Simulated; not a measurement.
Z-matrix (Å, degrees):
```
C
C 1 1.476
Sn 1 2.167 2 109.9
H 1 1.091 2 111.8 3 118.2
H 1 1.090 2 110.9 3 -118.3
N 2 1.268 1 122.1 3 98.4
H 2 1.100 1 115.3 3 -80.1
H 3 1.703 1 109.0 2 -68.0
H 3 1.709 1 109.0 2 52.1
H 3 1.708 1 108.9 2 171.4
H 6 1.018 2 110.9 1 -178.5
```

The species carries charge 0 and has multiplicity 1. Sn: def2 effective core potential.

Problem. List the ωB97M-V/def2-TZVPP orbital energies in eV. (Best estimate.)

Solution. The program gave: Occupied: -394.16, -282.85, -281.64, -142.89, -97.45, -97.44, -97.44, -31.08, -31.07, -31.07, -30.94, -30.93, -28.02, -23.18, -18.55, -17.11, -16.78, -14.16, -13.70, -12.58, -11.35, -11.31, -10.12, -9.82. Lowest empty: 1.32, 1.92, 2.20, 2.27, 2.82, 3.19, 3.80, 3.83.

Wall time of a run on this molecule (11 atoms): wB97M-V/def2-TZVPP single point, 11 s. It ran on 4 threads of Arm Neoverse V1. The host was shared, and the program was a development build.
